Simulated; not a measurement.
Program: an electronic-structure code. Geometries: PBE0-D4/def2-TZVP. ΔE: electronic, gas phase. CBS: MP2 limit from def2 TZ/QZ plus the TZ coupled-cluster correction, frozen cores. This one scheme is used for every species. Functionals use def2-TZVPP. Each species was taken in one conformer, which may not be the lowest.

Reaction (ligand exchange at a B–S bond): `CB(S)S` + NH₃ → `CB(N)S` + H₂S

`CB(S)S`:

Cartesian coordinates in Å:
```
C -0.058 1.175 -0.081
B 0.087 -0.383 -0.143
S -0.378 -1.463 1.222
S 0.745 -1.121 -1.644
H -1.100 1.454 0.105
H 0.526 1.579 0.752
H 0.267 1.677 -0.994
H -0.790 -0.503 2.068
H 0.701 -2.416 -1.284
```

NH₃:

Cartesian coordinates in Å:
```
N 0.245 -0.140 0.005
H -0.381 -0.455 0.736
H 0.377 0.856 0.135
H -0.241 -0.261 -0.875
```

`CB(N)S`:

```xyz
10

C    -0.444    0.344    1.282
B     0.184   -0.143   -0.075
N    -0.336    0.259   -1.308
S     1.627   -1.261    0.038
H    -0.768   -0.505    1.892
H    -1.306    0.999    1.135
H     0.292    0.889    1.881
H     0.029   -0.023   -2.200
H    -1.130    0.873   -1.370
H     1.851   -1.432   -1.275
```

H₂S:

Cartesian coordinates in Å:
```
S 0.344 -0.438 -0.271
H 0.188 0.879 -0.473
H -0.532 -0.440 0.745
```

```json
{"level": "r2SCAN", "ΔE (kJ/mol)": "-31.1"}
{"level": "CCSD(T)/def2-TZVPP", "ΔE (kJ/mol)": "-34.5"}
```

Question: What does CCSD(T)/CBS give? (Estimate.)

Answer: Computed: -32.6 kJ/mol. The listed levels differ from it by 1.5, -1.9 kJ/mol.

Largest T1 diagnostic among the species: 0.013.

The D4 term adds +3.8 kJ/mol with B3LYP and +1.9 kJ/mol with PBE0; it sums over pairs of atoms, weighted by their polarisabilities, and B3LYP, whose exchange is more repulsive, gets the larger term. In def2-TZVPP, CCSD(T) changes the Hartree–Fock value by +12.9 kJ/mol (the triples alone add +3.6 kJ/mol) and MP2 changes it by +17.4 kJ/mol.

B3LYP here is the variant with VWN-RPA as its local correlation; programs differ in this.

CCSD(T)/CBS has its own doubt, a few kJ/mol and more with outer-core shells, so smaller differences from it don't rank the levels.

Wall times of runs on species here (3 to 10 atoms): PBE0-D4/def2-TZVPP single point (4 runs), 0.25 to 4.1 s each on 2 threads; CCSD(T)/def2-TZVPP single point (4 runs), 0.3 to 62 s each on 2 threads, plus one NVIDIA H100 GPU for one of the runs; PBE0-D4/def2-TZVP vibrational analysis (3 runs), 2.9 s to 1.9 min each on 2 threads; PBE0-D4/def2-TZVP relaxation (4 runs), 0.6 s to 3.4 min each on 2 threads. The processor was AMD EPYC 7R13 (where recorded). Some hosts and some GPUs were shared with other jobs. The program was a development build.
